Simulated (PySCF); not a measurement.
**One change at a time: excitation energies**

Computed, not measured: PySCF 2.14.0, density-fitted response routines, TDDFT wB97X-D/def2-SVPD, vertical, gas phase, core orbitals frozen in the response. Geometries: GFN2-xTB; one conformer of each isolated species. Triplets are in the Tamm–Dancoff approximation.

Parent: `O[Si@H]([SiH3])S[SiH3]`, with lowest singlet excitation energy 5.56 eV, LUMO energy 1.01 eV, lowest triplet energy 5.28 eV, mean static polarisability 107.0 au. Its spectrum: 223 nm (f 0.014); 210 nm (f 0.015); 198 nm (f 0.009); 179 nm (f 0.030); 176 nm (f 0.002).

Shifts from the parent:

```json
{"change": "SiH2 inserted into a Si-S bond", "SMILES": "O[Si@H]([SiH3])[SiH2]S[SiH3]", "Δ S1 (eV)": "-0.28", "Δ LUMO (eV)": "-0.65", "Δ T1 (eV)": "-0.21", "Δ α (au)": "+31.3"}
{"change": "Si replaced by C", "SMILES": "C[Si@H](O)S[SiH3]", "Δ S1 (eV)": "+0.56", "Δ LUMO (eV)": "+0.47", "Δ T1 (eV)": "+0.59", "Δ α (au)": "-18.1"}
{"change": "H on O replaced by vinyl", "SMILES": "C=CO[Si@@H]([SiH3])S[SiH3]", "Δ S1 (eV)": "-0.30", "Δ LUMO (eV)": "-0.27", "Δ T1 (eV)": "-0.71", "Δ α (au)": "+22.8"}
```

Q: Predict the same shifts for this change: O replaced by S (`[SiH3]S[Si@@H]([SiH3])S`).

A: Δ lowest singlet excitation energy -0.20 eV, Δ LUMO energy -0.23 eV, Δ lowest triplet energy -0.26 eV, Δ mean static polarisability +18.7 au. Spectrum: 231 nm (f 0.005); 221 nm (f 0.008); 219 nm (f 0.011); 209 nm (f 0.014); 199 nm (f 0.003). S1 falls most with H on O replaced by vinyl (-0.30 eV), and it rises most with Si replaced by C (+0.56 eV). S1 is simply the lowest singlet of each species and needn't be the same kind of state throughout. Over these 4 changes the shifts of S1 and of the HOMO–LUMO gap correlate with r = 0.93.

Without π bonds the low states are Rydberg-like; a valence basis with one diffuse set may place them up to an eV too high.

Timing: 5 timed runs behind this (TDDFT wB97X-D/def2-SVPD; inputs of 13 to 17 atoms) took 47 s to 2 min of wall time each (median 62 s), on one thread of Arm Neoverse N1. The hosts were shared with other jobs, which can slow a run.
